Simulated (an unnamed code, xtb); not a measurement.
Pulling on the C1–H4 bond in N-methylmethanimine (SMILES C=NC) (multiplicity 1 held, fragments rigid). Energies count from the point at 1.092 Å.
Geometry at that point (charge 0, multiplicity 1):
```xyz
8

C      1.09069    -0.37559    -0.00394
N     -0.03958     0.49981     0.22469
C     -1.18032     0.10627    -0.13438
H      1.82199     0.14518    -0.62575
H      1.57680    -0.58338     0.95167
H      0.82082    -1.32612    -0.48490
H     -1.36081    -0.86665    -0.61180
H     -2.04399     0.74819     0.02785
```

R- and RO- levels are restricted; in cc, def2 and unpolarised 6-31G sets they are followed outwards from rest. U- levels take the lowest unrestricted solution at each point, which mixes spins at long bonds. Curves can end on different states.

Frozen-core correlation.

Codes used: unnamed code (Gaussian basis) for Hartree–Fock, density functionals and correlated methods; xtb for the GFN methods. Values without a source in brackets are computed. The GFN methods have no spin term and hold the electronic entropy of 300 K.

**Question.** One of these levels gives 4.933 eV for the energy at R = 3.495 Å. Name it.
A. R-CCSD(T)/cc-pVDZ
B. GFN2-xTB
C. U-SCS-MP2/cc-pVDZ
D. R-HF/cc-pVDZ

**Answer.** C, U-SCS-MP2/cc-pVDZ. The others give 5.463 (GFN2-xTB), 7.952 (R-HF/cc-pVDZ), 4.048 (R-CCSD(T)/cc-pVDZ). With the bond this far stretched, CCSD(T) on a closed-shell reference breaks down and here falls below U-CCSD(T) in the same basis, so its value shows a failure of the method and is not the bond's true energy.

Doubts at one or more of the structures used: a restricted determinant that unrestricted orbitals would lower (R-HF/cc-pVDZ, R-CCSD(T)/cc-pVDZ); a spin-contaminated determinant (U-SCS-MP2/cc-pVDZ); other coupled-cluster roots lie near (R-CCSD(T)/cc-pVDZ); T1 above 0.05 (R-CCSD(T)/cc-pVDZ).

The unnamed code is a program for electronic structure.
